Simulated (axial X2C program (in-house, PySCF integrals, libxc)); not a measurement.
Spin–orbit effects down a group: molecules with B, PBE0

Computed with an axial X2C code built on PySCF integrals, spin-free (one-electron X2C) or two-component (2c: spin–orbit coupling with atomic mean-field Coulomb and Gaunt terms, which also bring small scalar terms), in Dyall basis sets with cores contracted in-house; open shells are unrestricted.

Basis sets: B dyall-v3z, Fr dyall-cv3z, H dyall-v3z, K dyall-cv3z, Li dyall-cv3z, Na dyall-cv3z, Rb dyall-cv3z.

```tsv
molecule	spin-free state	Re (Å)	ωe (cm⁻¹)	De (eV)	2c state	Re 2c (Å)	ωe 2c (cm⁻¹)	De 2c (eV)
BH	M_S = 0, Λ = 0	1.241	2325.8	3.49	Ω = 0	1.241	2325.7	3.49
LiB	M_S = 1, Λ = 1	2.130	546.4	1.31	Ω = 2	2.131	546.4	1.30
NaB	M_S = 1, Λ = 1	2.483	334.6	0.89	Ω = 2	2.483	334.5	0.89
KB	M_S = 1, Λ = 1	2.835	274.2	0.93	Ω = 2	2.835	274.1	0.93
RbB	M_S = 1, Λ = 1	2.959	247.8	0.92	Ω = 2	2.960	247.6	0.92
FrB	M_S = 1, Λ = 1	3.135	229.9	0.91	Ω = 2	3.131	230.4	0.90
```

Q: Work out the shifts from the spin-free to the two-component result.

A: 

| molecule | 2c state | ΔRe (Å) | Δωe (cm⁻¹) | ΔDe (eV) |
| --- | --- | --- | --- | --- |
| BH | Ω = 0 | 0.000 | -0.1 | 0.00 |
| LiB | Ω = 2 | 0.001 | 0.0 | -0.01 |
| NaB | Ω = 2 | 0.000 | -0.1 | 0.00 |
| KB | Ω = 2 | 0.000 | -0.1 | 0.00 |
| RbB | Ω = 2 | 0.001 | -0.2 | 0.00 |
| FrB | Ω = 2 | -0.004 | 0.5 | -0.01 |

Shifts of one unit in the last digit are rounding.

Each entry is the lowest single determinant of a limited PBE0 search at one distance. De goes to single-determinant-based atoms at the same level (for ions the charge split of lowest energy) and is withheld (n/a) where an atom does not fit its ground term or J level. Main or longest-lived isotopes. One determinant is a doubtful description, or other states lie close, for LiB, NaB, KB, RbB, FrB; these need not be ground states, and all values refer to the states named. Some open-shell Ω = 0 determinants are out of reach, so the Ω given for LiB, NaB, KB, RbB, FrB need not be the lowest component. With several unpaired electrons the Ω given is that of one determinant, not necessarily of the lowest component. Some light 2c atoms are not at their ground J level, so De misses part of their lowering (0.04 eV or less). The functionals have no current term, which raises determinants with orbital currents. Where the atoms have a lower orbital projection than the molecule, De at mean-field level may be about a tenth of an eV too small.

Timing: 12 timed runs behind this (inputs of 2 atoms) needed 0.44 to 8.8 s of wall time each (median 2.7 s), on one thread of various Arm Neoverse and Intel Xeon processors. The hosts were shared, so the times are rough.
